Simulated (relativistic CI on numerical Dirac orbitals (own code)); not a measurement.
## Level scheme of Ra⁵²⁺

Computed by Dirac-Coulomb-Breit CI, orbitals from a KLI potential per configuration, QED by a radiative potential, unscaled Slater integrals (own radial code, finite nucleus).

Configurations in the expansion (outside the closed core [Ar] 3d10): 4s2.4p6, 4s2.4p5.4d, 4s2.4p5.4f, 4s.4p6.4d, 4s.4p6.4f, 4p6.4d.4f, 4s2.4p5.5s, 4p6.4d2, 4p5.4d3, 4p5.4d2.4f, 4p5.4d2.5s, 4p6.4f2, 4p5.4d.4f2, 4p5.4f3, 4p5.4f2.5s. Double excitations out of closed p, d and f shells are left out; levels of such configurations are missing from the list, as are those of other unlisted configurations, and high levels can miss mixing partners.

| No. | Configuration | Term | J | E (10³ cm⁻¹) | % | Landé g | Lifetime (s) | jj configuration (%) |
| --- | --- | --- | --- | --- | --- | --- | --- | --- |
| 1 | 4s2.4p6 | 1S | 0 | 0.0 | 100 |  |  | closed (100) |
| 2 | 4s2.4p5.4d | 3P° | 0 | 1603.7 | 100 |  |  | 4p3/2^3 4d3/2 (100) |
| 3 | 4s2.4p5.4d | 3P° | 1 | 1660.9 | 68 | 1.178 | 6.73e-11 | 4p3/2^3 4d3/2 (96) |
| 4 | 4s2.4p5.4d | 3F° | 3 | 1682.9 | 56 | 1.063 | 2.68e-02 | 4p3/2^3 4d3/2 (100) |
| 5 | 4s2.4p5.4d | 3D° | 2 | 1698.7 | 53 | 1.069 | 1.78e-03 | 4p3/2^3 4d3/2 (100) |
| 6 | 4s2.4p5.4d | 3F° | 4 | 2037.2 | 100 | 1.243 | 2.01e-06 | 4p3/2^3 4d5/2 (100) |
| 7 | 4s2.4p5.4d | 1D° | 2 | 2064.3 | 47 | 1.201 | 1.36e-06 | 4p3/2^3 4d5/2 (100) |
| 8 | 4s2.4p5.4d | 3D° | 3 | 2120.5 | 70 | 1.227 | 1.24e-06 | 4p3/2^3 4d5/2 (100) |
| 9 | 4s2.4p5.4d | 1P° | 1 | 2302.1 | 52 | 0.958 | 5.59e-13 | 4p3/2^3 4d5/2 (95) |
| 10 | 4s2.4p5.4d | 3F° | 2 | 3563.9 | 73 | 0.762 | 7.81e-09 | 4p1/2 4p3/2^4 4d3/2 (100) |
| 11 | 4s2.4p5.4d | 1P° | 1 | 3774.5 | 47 | 0.843 | 1.53e-13 | 4p1/2 4p3/2^4 4d3/2 (98) |
| 12 | 4s2.4p5.4d | 3P° | 2 | 3965.0 | 45 | 1.272 | 7.73e-09 | 4p1/2 4p3/2^4 4d5/2 (100) |
| 13 | 4s2.4p5.4d | 3F° | 3 | 3991.6 | 42 | 1.104 | 7.46e-09 | 4p1/2 4p3/2^4 4d5/2 (100) |
| 14 | 4s2.4p5.4f | 3D | 1 | 4006.3 | 97 | 0.493 | 1.90e-12 | 4p3/2^3 4f5/2 (97) |
| 15 | 4s2.4p5.4f | 3D | 2 | 4067.8 | 67 | 1.004 | 1.52e-12 | 4p3/2^3 4f5/2 (85) |
| 16 | 4s2.4p5.4f | 3G | 4 | 4084.4 | 56 | 1.031 | 1.17e-12 | 4p3/2^3 4f5/2 (100) |
| 17 | 4s2.4p5.4f | 3F | 3 | 4117.9 | 54 | 1.009 | 1.12e-12 | 4p3/2^3 4f5/2 (98) |
| 18 | 4s2.4p5.4f | 3G | 5 | 4173.1 | 100 | 1.194 | 1.62e-12 | 4p3/2^3 4f7/2 (100) |
| 19 | 4s2.4p5.4f | 1F | 3 | 4200.1 | 48 | 1.123 | 1.77e-12 | 4p3/2^3 4f7/2 (97) |
| 20 | 4s2.4p5.4f | 3F | 4 | 4244.7 | 70 | 1.171 | 1.54e-12 | 4p3/2^3 4f7/2 (100) |
| 21 | 4s2.4p5.4f | 1D | 2 | 4257.4 | 64 | 0.935 | 1.84e-12 | 4p3/2^3 4f7/2 (85) |
| 22 | 4s.4p6.4d | 3D | 1 | 4861.5 | 97 | 0.492 | 1.86e-13 | 4s 4d3/2 (97) |
| 23 | 4s.4p6.4d | 3D | 2 | 4886.2 | 69 | 1.107 | 2.07e-13 | 4s 4d3/2 (96) |
| 24 | 4s.4p6.4d | 3D | 3 | 5225.2 | 97 | 1.319 | 2.19e-13 | 4s 4d5/2 (97) |
| 25 | 4s.4p6.4d | 1D | 2 | 5312.2 | 71 | 1.040 | 2.17e-13 | 4s 4d5/2 (98) |
| 26 | 4s2.4p5.4f | 3G | 3 | 5981.8 | 72 | 0.821 | 1.15e-12 | 4p1/2 4p3/2^4 4f5/2 (100) |
| 27 | 4s2.4p5.4f | 3F | 2 | 6051.6 | 44 | 0.881 | 1.07e-12 | 4p1/2 4p3/2^4 4f5/2 (99) |
| 28 | 4s2.4p5.4f | 3D | 3 | 6110.2 | 52 | 1.194 | 1.11e-12 | 4p1/2 4p3/2^4 4f7/2 (98) |
| 29 | 4s2.4p5.4f | 3G | 4 | 6113.6 | 40 | 1.079 | 1.62e-12 | 4p1/2 4p3/2^4 4f7/2 (100) |
| 30 | 4s.4p6.4f | 3F° | 2 | 7252.4 | 100 | 0.660 | 1.98e-13 | 4s 4f5/2 (100) |

Energies count from the lowest computed level; ° marks odd parity; lifetimes are radiative, by E1, M1, E2, M2, E3 decay to levels of this space only; some are left blank where a channel outside the calculation adds to the decay or the decay crosses a small, uncertain gap. Filled j subshells are mostly left out of the jj labels.

The mean weight of the leading LS term, summed over parents, in these 30 levels is 68 %, and that of the leading jj configuration (from the same eigenvectors) 98 %, so jj coupling describes them better and the LS labels are nominal.

At this charge energies of transitions that change n are usually good to better than 1 %, and those within a shell (Δn = 0) to a few per cent.

LS names give the leading component of a level, which can be under half, so a name can repeat, a term be missing and a line seem to break the LS rules.

Run time: the run behind this needed 1.7 s (wall time) on one thread of AMD EPYC 7R43 (Zen 3). The host was shared with other jobs, which can slow a run.
